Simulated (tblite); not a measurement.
Compound: C₅H₈NP.
SMILES with atom numbers: `[CH3:1]/[CH:2]=[CH:3]/[PH:4][CH2:5][C:6]#[N:7]` (hydrogens: H8, H9, H10 on C1; H11 on C2; H12 on C3; H13 on P4; H14, H15 on C5)

Computed with GFN2-xTB (tblite), gas phase: Langevin dynamics at 200 K from the optimised GFN2-xTB geometry, time step 0.5 fs, friction 0.01 fs⁻¹, 2000 steps. The instantaneous temperature is 2·E(kin)/(3Nk) with all 3N coordinates.

```tsv
t (fs)	T (K)	E(pot) above start (eV)	C1–C2 (Å)	C2=C3 (Å)	C3–P4 (Å)	P4–C5 (Å)	C5–C6 (Å)	C1–H8 (Å)	C2–C3–P4–C5 (°)
0	160	0.000	1.487	1.327	1.817	1.892	1.432	1.088	-120
25	82	0.186	1.491	1.313	1.821	1.862	1.453	1.112	-127
50	166	0.139	1.474	1.337	1.785	1.911	1.449	1.072	-132
75	112	0.268	1.480	1.354	1.862	1.881	1.417	1.088	-143
100	122	0.273	1.508	1.324	1.817	1.877	1.420	1.111	-145
125	158	0.232	1.503	1.318	1.812	1.932	1.439	1.081	-152
150	131	0.307	1.482	1.339	1.802	1.833	1.466	1.059	-147
175	184	0.236	1.492	1.343	1.849	1.939	1.473	1.093	-141
200	195	0.306	1.495	1.335	1.812	1.869	1.400	1.101	-125
225	184	0.424	1.520	1.330	1.814	1.914	1.372	1.054	-120
250	241	0.344	1.518	1.325	1.866	1.898	1.437	1.061	-122
275	185	0.424	1.509	1.342	1.767	1.933	1.484	1.147	-129
300	166	0.426	1.487	1.340	1.831	1.822	1.458	1.138	-131
325	277	0.244	1.481	1.322	1.846	1.901	1.446	1.062	-129
350	252	0.417	1.523	1.309	1.811	1.889	1.399	1.054	-124
375	209	0.403	1.461	1.330	1.863	1.870	1.436	1.129	-126
400	215	0.374	1.464	1.333	1.751	1.921	1.433	1.116	-121
425	197	0.291	1.524	1.328	1.849	1.947	1.434	1.067	-124
450	143	0.342	1.520	1.324	1.840	1.850	1.415	1.071	-125
475	173	0.267	1.471	1.355	1.796	1.925	1.461	1.088	-132
500	179	0.208	1.468	1.342	1.797	1.850	1.444	1.095	-130
525	136	0.257	1.486	1.337	1.854	1.903	1.477	1.083	-132
550	128	0.277	1.487	1.325	1.770	1.872	1.432	1.069	-127
575	202	0.142	1.482	1.321	1.811	1.890	1.427	1.111	-123
600	178	0.332	1.508	1.310	1.829	1.879	1.424	1.108	-120
625	208	0.338	1.503	1.334	1.790	1.907	1.422	1.030	-123
650	277	0.319	1.486	1.333	1.842	1.871	1.406	1.088	-123
675	170	0.420	1.453	1.313	1.803	1.901	1.405	1.179	-125
700	229	0.351	1.492	1.342	1.873	1.895	1.413	1.152	-122
725	237	0.370	1.473	1.328	1.777	1.910	1.436	1.022	-109
750	284	0.278	1.498	1.318	1.859	1.895	1.451	1.047	-102
775	194	0.538	1.486	1.338	1.836	1.882	1.449	1.194	-101
800	200	0.381	1.474	1.354	1.817	1.909	1.441	1.157	-105
825	202	0.281	1.471	1.336	1.810	1.881	1.426	1.051	-109
850	206	0.322	1.502	1.331	1.821	1.995	1.432	1.097	-106
875	192	0.357	1.514	1.334	1.837	1.840	1.412	1.134	-101
900	295	0.264	1.500	1.326	1.785	1.935	1.440	1.087	-99
925	183	0.467	1.484	1.303	1.865	1.870	1.479	1.025	-96
950	298	0.331	1.474	1.312	1.841	1.880	1.470	1.093	-105
975	259	0.348	1.477	1.340	1.805	1.875	1.420	1.123	-108
1000	205	0.509	1.505	1.349	1.760	1.972	1.403	1.058	-114
```

Question: From 500 fs on, how do temperature and potential energy compare with equipartition?

Answer: The mean temperature of these 21 frames is 213 K against the target 200 K, and the mean potential energy 0.34 eV against 39 × kT/2 = 0.34 eV for 39 classical harmonic modes. For 15 atoms in a canonical ensemble the temperature itself scatters by T·√(2/(3N)) = 42 K; here its standard deviation is 47 K. The whole run lasts only 10 friction times of 100 fs, so these averages carry a wide statistical error.

Question: What are the kinetic and total energies of the listed frame with the highest potential energy?

Answer: The one at 775 fs, 0.538 eV above the start. Its kinetic energy is 3NkT/2 = 0.377 eV at 194 K, so the sum is 0.91 eV; over the listed frames the sum runs from 0.31 to 0.91 eV, since the thermostat adds and removes energy.

Question: How much do the listed bonds fluctuate from 500 fs on?

Answer: 
```json
{"bond": "C1–C2", "at the start (Å)": "1.487", "mean (Å)": "1.487", "standard deviation (Å)": "0.015"}
{"bond": "C2=C3", "at the start (Å)": "1.327", "mean (Å)": "1.330", "standard deviation (Å)": "0.013"}
{"bond": "C3–P4", "at the start (Å)": "1.817", "mean (Å)": "1.818", "standard deviation (Å)": "0.031"}
{"bond": "P4–C5", "at the start (Å)": "1.892", "mean (Å)": "1.896", "standard deviation (Å)": "0.035"}
{"bond": "C5–C6", "at the start (Å)": "1.432", "mean (Å)": "1.434", "standard deviation (Å)": "0.022"}
{"bond": "C1–H8", "at the start (Å)": "1.088", "mean (Å)": "1.095", "standard deviation (Å)": "0.048"}
```

The motion is classical and holds no zero-point motion.

The cost below is that of the whole dynamics run. Hardware: an Intel Xeon Platinum 8488C with one thread, shared host. Cost: 15 s, 0.18 GiB resident at most.
